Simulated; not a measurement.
All-electron atom: Tb2+ in [Xe] 4f9. Calculated with a radial shooting solver on a logarithmic mesh with Libxc functionals: scalar-relativistic Kohn-Sham, BP86, spin-polarised, spherical densities, finite nucleus; open shells are filled with parallel spins first (spin-orbit coupling, left out, can overturn this in heavy ions); Fermi nuclear charge, rms radius 5.06 fm.

Normalised radial functions P(r) = r R(r), r in bohr:

r         5p down
0.003517   0.0083
0.004767   0.0138
0.00646    0.0227
0.008755   0.0369
0.01187    0.0585
0.01608    0.0895
0.02179    0.1300
0.02954    0.1747
0.04003    0.2082
0.05425    0.2019
0.07353    0.1211
0.09886   -0.0396
0.134     -0.2304
0.1816    -0.3017
0.2461    -0.1164
0.3335     0.2522
0.452      0.4598
0.6126     0.2074
0.8302    -0.3702
1.125     -0.8317
1.525     -0.8881
2.067     -0.6128
2.801     -0.2791
3.796     -0.0778
5.144     -0.0119
6.972     -0.0008
9.449     0.0000

5p down: eigenvalue -37.884 eV, 3 radial nodes at r = 0.0928, 0.273, 0.689 bohr, <r> = 1.58 bohr, 90 % of the charge inside 2.32 bohr.

The run behind this took 0.4 s (wall time) on one thread of Arm Neoverse N1. The host was shared, so the time is rough.
